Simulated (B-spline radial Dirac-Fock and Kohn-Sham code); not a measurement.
# Elastic scattering of 3.5 keV positrons by the Db atom

Calculated with a radial atomic solver, using relativistic (Dirac) partial waves in the static field of the Dirac-Fock atom, without polarisation or absorption potentials.

| θ (°) | dσ/dΩ (a₀²/sr) |
| --- | --- |
| 0 | 329 |
| 1 | 293 |
| 2 | 213 |
| 3 | 138 |
| 5 | 53.6 |
| 7 | 23.5 |
| 10 | 8.71 |
| 15 | 2.72 |
| 20 | 1.25 |
| 25 | 0.691 |
| 30 | 0.421 |
| 40 | 0.190 |
| 50 | 0.102 |
| 60 | 0.0607 |
| 70 | 0.0395 |
| 80 | 0.0274 |
| 90 | 0.0202 |
| 100 | 0.0155 |
| 110 | 0.0125 |
| 120 | 0.0104 |
| 130 | 0.00899 |
| 140 | 0.00799 |
| 150 | 0.00731 |
| 160 | 0.00686 |
| 170 | 0.00661 |
| 180 | 0.00653 |

Question: What integrated cross sections go with this distribution?

Answer: The total elastic cross section is 6.37 a₀², the first transport cross section 0.341 a₀² and the second, weighted with (3/2) sin²θ, 0.672 a₀². The mean deflection is ⟨1 − cos θ⟩ = 0.0536, and 1.1 % of the collisions scatter beyond 90°.
